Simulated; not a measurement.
**Molecular dynamics of BClFH$_{5}$N$_{2}$**

Input file:

```yaml
crystal:
  periodic: [false, false, false]
  atoms:
    - { symbol: B, position_ang: [-0.042481, 0.274748, -0.207469] }
    - { symbol: F, position_ang: [-0.097165, -0.247616, 1.42731] }
    - { symbol: "N", position_ang: [1.218352, 0.208913, -0.845942] }
    - { symbol: H, position_ang: [1.48008, -0.633751, -1.357348] }
    - { symbol: H, position_ang: [2.005285, 0.773372, -0.533647] }
    - { symbol: "N", position_ang: [-1.272601, -0.173619, -0.747674] }
    - { symbol: H, position_ang: [-2.09038, -0.292769, -0.151513] }
    - { symbol: H, position_ang: [-1.511901, 0.100024, -1.700496] }
    - { symbol: Cl, position_ang: [-0.032856, 2.242363, 0.797652] }
    - { symbol: H, position_ang: [-0.067333, 0.838834, 1.610727] }
basis:
  gaussian: { orbitals: def2-SVP }
hamiltonian:
  xc: pbe
  dispersion: d4
md:
  timestep: 0.5
  n_steps: 200
  ensemble: nve
  temperature: 100.0
  initial_velocities: maxwell_boltzmann
  seed: 8488
```

Launched with:

```bash
$ dft run input.yaml --threads 2 --pin off --max-ram 3072MiB --backend cpu --events-out ev --progress --plain --runs-dir out
```

It starts at the highest image of a converged band. Of that band: The profile has 3 maxima (images 2, 5, 7) with wells between them (images 3, 6): this band takes more than one step, which may be the mechanism or a detour left from its start path. A structure lower than the first end lies on the path between it and the top, so the climb from that side starts below the end, which may itself be a saddle point or a shallow side well. Neighbouring images differ by up to 1.3 eV, so the band resolves the path poorly. A vibrational analysis at the climbing image gives one clearly imaginary mode, 464i cm⁻¹: a first-order saddle point.

Output, in part (step lines, the closing report, with atoms numbered from 0):

```
md step     0: t =     0.00 fs  T =   100.0 K  F+E_penalty+E_count = -18959.03608186 eV  E_kin = 0.103408 eV  conserved = -18958.93267386 eV  (27 SCF iters)
md step     1: t =     0.50 fs  T =    96.7 K  F+E_penalty+E_count = -18959.03261502 eV  E_kin = 0.100030 eV  conserved = -18958.93258549 eV  (31 SCF iters)
md step     2: t =     1.00 fs  T =    88.2 K  F+E_penalty+E_count = -18959.02356370 eV  E_kin = 0.091198 eV  conserved = -18958.93236534 eV  (30 SCF iters)
md step     3: t =     1.50 fs  T =    77.6 K  F+E_penalty+E_count = -18959.01233867 eV  E_kin = 0.080228 eV  conserved = -18958.93211029 eV  (31 SCF iters)
md step     4: t =     2.00 fs  T =    68.6 K  F+E_penalty+E_count = -18959.00289722 eV  E_kin = 0.070966 eV  conserved = -18958.93193109 eV  (31 SCF iters)
md step     5: t =     2.50 fs  T =    63.9 K  F+E_penalty+E_count = -18958.99802853 eV  E_kin = 0.066128 eV  conserved = -18958.93190081 eV  (31 SCF iters)
md step     6: t =     3.00 fs  T =    64.0 K  F+E_penalty+E_count = -18958.99822092 eV  E_kin = 0.066200 eV  conserved = -18958.93202098 eV  (30 SCF iters)
md step     7: t =     3.50 fs  T =    67.1 K  F+E_penalty+E_count = -18959.00162181 eV  E_kin = 0.069395 eV  conserved = -18958.93222665 eV  (30 SCF iters)
[... lines left out ...]
Total energy: -18959.93648168 eV, -696.7648141952 hartree
Atom 0 at    -0.083551    -0.364409    -0.166511 Å, force     0.084370    -0.774823    -1.299966 eV/Å
Atom 1 at    -0.009867    -0.785565     1.092049 Å, force    -0.301276    -0.177344     1.777194 eV/Å
Atom 2 at     1.160886    -0.166571    -0.795383 Å, force     0.718977     0.589842    -0.709623 eV/Å
Atom 3 at     1.393511     0.485854    -1.538277 Å, force    -0.307898    -0.014050    -0.227771 eV/Å
Atom 4 at     2.004609    -0.467372    -0.328288 Å, force     0.272171    -0.047653     0.431806 eV/Å
Atom 5 at    -1.315634    -0.482555    -0.850740 Å, force    -0.370933     0.369670    -0.115131 eV/Å
Atom 6 at    -2.184158    -0.552747    -0.320729 Å, force    -0.046677    -0.020354    -0.226495 eV/Å
Atom 7 at    -1.404267    -0.469153    -1.871225 Å, force    -0.048698     0.125332     0.397413 eV/Å
Atom 8 at    -0.024369     2.982379     0.982585 Å, force     0.033616     0.492140    -0.662844 eV/Å
Atom 9 at    -0.100800     2.267875     2.031654 Å, force    -0.033652    -0.542757     0.635417 eV/Å
Dipole moment:    -0.031957     0.080905    -0.159606 e Å
```

The steps, from the saved trajectory:

```json
{"time (fs)": "0", "T (K)": "100", "potential energy less start (eV)": "0.000", "conserved less start (meV/atom)": "0.00"}
{"time (fs)": "3", "T (K)": "64", "potential energy less start (eV)": "0.038", "conserved less start (meV/atom)": "0.07"}
{"time (fs)": "6", "T (K)": "49", "potential energy less start (eV)": "0.053", "conserved less start (meV/atom)": "0.06"}
{"time (fs)": "9", "T (K)": "61", "potential energy less start (eV)": "0.041", "conserved less start (meV/atom)": "0.01"}
{"time (fs)": "12", "T (K)": "35", "potential energy less start (eV)": "0.068", "conserved less start (meV/atom)": "0.07"}
{"time (fs)": "15", "T (K)": "35", "potential energy less start (eV)": "0.068", "conserved less start (meV/atom)": "0.04"}
{"time (fs)": "18", "T (K)": "44", "potential energy less start (eV)": "0.058", "conserved less start (meV/atom)": "0.02"}
{"time (fs)": "21", "T (K)": "32", "potential energy less start (eV)": "0.071", "conserved less start (meV/atom)": "0.07"}
{"time (fs)": "24", "T (K)": "47", "potential energy less start (eV)": "0.055", "conserved less start (meV/atom)": "0.03"}
{"time (fs)": "27", "T (K)": "57", "potential energy less start (eV)": "0.045", "conserved less start (meV/atom)": "0.03"}
{"time (fs)": "30", "T (K)": "75", "potential energy less start (eV)": "0.027", "conserved less start (meV/atom)": "0.07"}
{"time (fs)": "33", "T (K)": "127", "potential energy less start (eV)": "-0.028", "conserved less start (meV/atom)": "0.03"}
{"time (fs)": "36", "T (K)": "164", "potential energy less start (eV)": "-0.066", "conserved less start (meV/atom)": "0.05"}
{"time (fs)": "39", "T (K)": "224", "potential energy less start (eV)": "-0.127", "conserved less start (meV/atom)": "0.07"}
{"time (fs)": "42", "T (K)": "318", "potential energy less start (eV)": "-0.225", "conserved less start (meV/atom)": "0.03"}
{"time (fs)": "45", "T (K)": "417", "potential energy less start (eV)": "-0.327", "conserved less start (meV/atom)": "0.03"}
{"time (fs)": "48", "T (K)": "487", "potential energy less start (eV)": "-0.400", "conserved less start (meV/atom)": "0.05"}
{"time (fs)": "51", "T (K)": "563", "potential energy less start (eV)": "-0.479", "conserved less start (meV/atom)": "0.02"}
{"time (fs)": "54", "T (K)": "615", "potential energy less start (eV)": "-0.533", "conserved less start (meV/atom)": "0.04"}
{"time (fs)": "57", "T (K)": "672", "potential energy less start (eV)": "-0.591", "conserved less start (meV/atom)": "0.03"}
{"time (fs)": "60", "T (K)": "720", "potential energy less start (eV)": "-0.640", "conserved less start (meV/atom)": "0.03"}
{"time (fs)": "63", "T (K)": "783", "potential energy less start (eV)": "-0.706", "conserved less start (meV/atom)": "0.02"}
{"time (fs)": "66", "T (K)": "801", "potential energy less start (eV)": "-0.724", "conserved less start (meV/atom)": "0.05"}
{"time (fs)": "69", "T (K)": "832", "potential energy less start (eV)": "-0.757", "conserved less start (meV/atom)": "0.02"}
{"time (fs)": "72", "T (K)": "865", "potential energy less start (eV)": "-0.791", "conserved less start (meV/atom)": "0.05"}
{"time (fs)": "75", "T (K)": "936", "potential energy less start (eV)": "-0.864", "conserved less start (meV/atom)": "0.03"}
{"time (fs)": "78", "T (K)": "973", "potential energy less start (eV)": "-0.903", "conserved less start (meV/atom)": "0.04"}
{"time (fs)": "81", "T (K)": "1039", "potential energy less start (eV)": "-0.971", "conserved less start (meV/atom)": "-0.01"}
{"time (fs)": "84", "T (K)": "1003", "potential energy less start (eV)": "-0.933", "conserved less start (meV/atom)": "0.05"}
{"time (fs)": "87", "T (K)": "941", "potential energy less start (eV)": "-0.870", "conserved less start (meV/atom)": "0.01"}
{"time (fs)": "90", "T (K)": "857", "potential energy less start (eV)": "-0.783", "conserved less start (meV/atom)": "0.05"}
{"time (fs)": "93", "T (K)": "867", "potential energy less start (eV)": "-0.793", "conserved less start (meV/atom)": "0.04"}
{"time (fs)": "96", "T (K)": "906", "potential energy less start (eV)": "-0.834", "conserved less start (meV/atom)": "0.03"}
{"time (fs)": "99", "T (K)": "962", "potential energy less start (eV)": "-0.892", "conserved less start (meV/atom)": "0.00"}
```

The run went to its last step. The conserved energy stayed within 0.084 meV per atom of its start (net change -0.0014 meV per atom), so the integration is sound. The kinetic energy rose, since the run started high on the potential surface and went downhill. It ends in pieces (BFH4N2 + ClH), so much of that is their flight and rotation, not heat. A run of 0.1 ps of so small a system gives no equilibrium averages. The orbitals stay closed-shell, which can raise the energy where a bond breaks towards radicals; this wasn't checked here.

Between its relaxed ends the band would form B1–Cl9, F2–H10 and break B1–F2, Cl9–H10. These pairs go: B1–Cl9 2.21 → 3.54 Å, F2–H10 1.10 → 3.20 Å, B1–F2 1.72 → 1.33 Å, Cl9–H10 1.62 → 1.27 Å. In the last frame they stand as before the step (other bonds may differ from the relaxed reactants and products). It ends as BFH4N2 + ClH. Pairs count as bonded within 1.25 times the sum of covalent radii (0.12 Å more for H–H).

Last frame:

```xyz
10
Properties=species:S:1:pos:R:3
B -0.084 -0.364 -0.167
F -0.010 -0.786 1.092
N 1.161 -0.167 -0.795
H 1.393 0.486 -1.538
H 2.005 -0.467 -0.328
N -1.316 -0.483 -0.851
H -2.184 -0.553 -0.321
H -1.404 -0.469 -1.871
Cl -0.024 2.982 0.983
H -0.101 2.268 2.032
```

Run time: 5.2 min on 2 threads of Arm Neoverse V1, on a shared host, peak memory 0.13 GiB.
